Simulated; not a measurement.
Program: an electronic-structure code.

input.yaml

```yaml
crystal:
  periodic: [false, false, false]
  atoms:
    - { symbol: Si, position_ang: [0.0174, -0.056599, -0.076277] }
    - { symbol: Si, position_ang: [-0.131669, 0.194612, 2.160349] }
    - { symbol: H, position_ang: [-1.282584, -0.169539, 2.949906] }
    - { symbol: H, position_ang: [0.953228, -0.750143, 2.669634] }
    - { symbol: H, position_ang: [-0.163257, 1.695561, 2.290263] }
    - { symbol: H, position_ang: [1.361581, -0.193053, -0.655165] }
    - { symbol: "N", position_ang: [-0.884276, 1.179016, -1.042009] }
    - { symbol: C, position_ang: [-2.349575, 1.418562, -0.356566] }
    - { symbol: H, position_ang: [-2.728513, 0.447863, -0.278538] }
    - { symbol: H, position_ang: [-2.397613, 1.743199, 0.701201] }
    - { symbol: H, position_ang: [-2.851563, 2.279748, -0.849995] }
    - { symbol: C, position_ang: [-0.011646, 2.531986, -1.006114] }
    - { symbol: H, position_ang: [-0.689251, 3.305706, -1.307369] }
    - { symbol: H, position_ang: [0.320448, 2.751915, 0.078229] }
    - { symbol: H, position_ang: [0.921562, 2.396086, -1.632886] }
    - { symbol: "N", position_ang: [-0.480106, -1.631618, -0.539857] }
    - { symbol: C, position_ang: [-1.73868, -2.055828, 0.049381] }
    - { symbol: H, position_ang: [-1.953128, -1.424865, 0.954959] }
    - { symbol: H, position_ang: [-2.721588, -2.020455, -0.590536] }
    - { symbol: H, position_ang: [-1.783497, -3.176867, 0.203167] }
    - { symbol: C, position_ang: [-0.36269, -1.794953, -2.032226] }
    - { symbol: H, position_ang: [-0.929627, -1.214758, -2.724516] }
    - { symbol: H, position_ang: [0.714483, -1.650705, -2.329247] }
    - { symbol: H, position_ang: [-0.325053, -2.871066, -2.260699] }
basis:
  gaussian: { orbitals: STO-3G }
hamiltonian:
  xc: pbe
  dispersion: d4
md:
  timestep: 1.0
  n_steps: 25
  ensemble: nve
  temperature: 300.0
  initial_velocities: maxwell_boltzmann
  seed: 586791
  masses: [{ species: H, mass: 10.0 }]
  temperature_schedule: [{ n_steps: 10, end_temperature: 100.0 }]
```

Launched with:

```bash
$ dft run input.yaml --threads 1 --pin off --max-ram 2048MiB --backend cpu --events-out ev --progress --plain --runs-dir out
```

Task: What does the program answer?

Result: The input was rejected before any iteration.

```
Error: invalid value for `md.temperature_schedule`: only applies to ensemble: nvt_langevin, nvt_nose_hoover or npt_langevin, whose set-point it moves — drop it or switch ensemble
```

Time and hardware: the PBE-D4/STO-3G dynamics run behind this (24 atoms in its input) lasted 0.05 s of wall time on one thread of Intel Xeon at 2.5 GHz (Skylake/Cascade Lake). The host was shared with other jobs. The program was a development build.
